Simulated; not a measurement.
Polarisabilities and homonuclear dispersion coefficients (atomic units). All-electron calculation, scalar-relativistic Kohn-Sham, LDA (Slater exchange, Perdew-Wang correlation), spin-polarised, spherical densities, finite nucleus; open shells are filled with parallel spins first (spin-orbit coupling, left out, can overturn this in heavy ions); Fermi nuclear charge, rms radius of each element as measured or else 0.836 A^(1/3) + 0.57 fm. Program: a radial shooting solver on a logarithmic mesh with Libxc functionals. Response by self-consistent Sternheimer equations with the Hartree and adiabatic LDA kernel, the relativistic mass of each level held fixed and spin-orbit coupling left out. For heavy and open-shell atoms this level of theory can miss by tens of per cent. "Uncoupled" leaves out the induced potential. Quadrupole and octupole values are given only where no p, d or f shell is open.

| species | configuration | alpha1 (bohr^3) | alpha1, uncoupled | C6 | recommended alpha1 |
|---|---|---|---|---|---|
| Rh | [Kr] 4d8 5s1 | 51.34 | 86.70 | 453.6 | 66 +/- 10 |
| Rh+ | [Kr] 4d8 | 14.25 | 22.17 | 89.63 | - |
| Rh2+ | [Kr] 4d7 | 7.723 | 11.53 | 41.36 | - |
| Rh3+ | [Kr] 4d6 | 4.848 | 7.096 | 22.35 | - |
| Rh4+ | [Kr] 4d5 | 3.320 | 4.831 | 13.26 | - |
| Rh5+ | [Kr] 4d4 | 2.445 | 3.594 | 8.505 | - |
| Rh6+ | [Kr] 4d3 | 1.870 | 2.789 | 5.675 | - |

Recommended values: Schwerdtfeger and Nagle, table of static dipole polarisabilities (2023 update), measured or computed.

Run times: 7 timed runs behind this took 1.8 to 2.4 s of wall time each (median 2 s), on one thread (processor not recorded).
